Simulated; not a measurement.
input.yaml

```yaml
crystal:
  periodic: [false, false, false]
  atoms:
    - { symbol: Ga, position_ang: [0.01478, -0.220015, 0.001985] }
    - { symbol: H, position_ang: [0.020677, 0.070237, 1.664707] }
    - { symbol: Cl, position_ang: [1.884692, 0.198729, -0.973968] }
    - { symbol: Cl, position_ang: [-1.886496, 0.117034, -0.944651] }
    - { symbol: Br, position_ang: [0.075507, -2.614379, 1.055307] }
    - { symbol: H, position_ang: [0.04704, -1.095307, 1.74262] }
basis:
  gaussian: { orbitals: def2-SVP }
hamiltonian:
  xc: pbe
phonons: {}
```

Run as:

```bash
$ dft run input.yaml --threads 4 --pin off --max-ram 5120MiB --backend cpu --events-out ev --progress --plain --runs-dir out
```

Hardware: 4 threads of Intel(R) Xeon(R) 6975P-C (Granite Rapids), on a shared host.

Roughly how long does this run take, and how much memory?

13 s, with a peak of 0.19 GiB, for 0 ionic steps.
